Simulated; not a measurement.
Basis-set extrapolation for CH₆FNSi₂ (`CN1[SiH2][SiH]1F`) (PBE0-D4/def2-TZVP geometry, frozen core, the Gaussian-basis code of the program). Multiplicity 1, RHF reference.

```
                      def2-TZVPP   def2-QZVPP
                 HF  -773.276850  -773.304625
    MP2 correlation    -0.867129    -0.935380
CCSD(T) correlation    -0.942903      not run
```

Energies in hartree. Use E(X) = E(∞) + A·exp(−7.88·√X) for Hartree–Fock and E(X) = E(∞) + B·X^(−2.97) for correlation, with X = 3 and 4, and add CCSD(T) minus MP2 of the smaller set to the MP2 limit.

Problem. What is the CCSD(T) energy at the basis-set limit?

Solution. HF limit: -773.304625 + (-0.027775) × 0.13774 = -773.30845. MP2 limit: -0.935380 + (-0.068251) × 0.74074 = -0.98594. Higher-order term: -0.942903 − (-0.867129) = -0.07577. Total: -774.37016 hartree, 94.4 kcal/mol below CCSD(T)/def2-TZVPP.

Wall times of runs on this molecule (11 atoms): PBE0-D4/def2-TZVPP single point, 3.6 s; CCSD(T)/def2-TZVPP single point, 3 min. They ran on 4 threads of Arm Neoverse V1. The hosts were shared, and the program was a development build.
